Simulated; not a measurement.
Values are calculated unless marked as measured or tabulated.
Level of theory: scalar-relativistic Kohn-Sham, LB94 model potential, spin-unpolarised, spherical densities, finite nucleus; Fermi nuclear charge, rms radius of each element as measured or else 0.836 A^(1/3) + 0.57 fm (a radial shooting solver on a logarithmic mesh with Libxc functionals). Response by self-consistent Sternheimer equations with the Hartree and adiabatic LDA kernel, the relativistic mass of each level held fixed and spin-orbit coupling left out. For heavy and open-shell atoms this level of theory can miss by tens of per cent. Rank Mg+, Ba3+, Ne, Hs+, Ho, Ca2+ (NIST ground configurations) by static dipole polarisability, largest first.

Answer. Ho 109.1, Hs+ 25.39, Mg+ 23.70, Ba3+ 8.269, Ca2+ 3.392, Ne 2.594 bohr^3.

Cost: 6 timed runs behind this needed 0.42 to 7.2 s of wall time each (median 1 s), on one thread (processor not recorded).
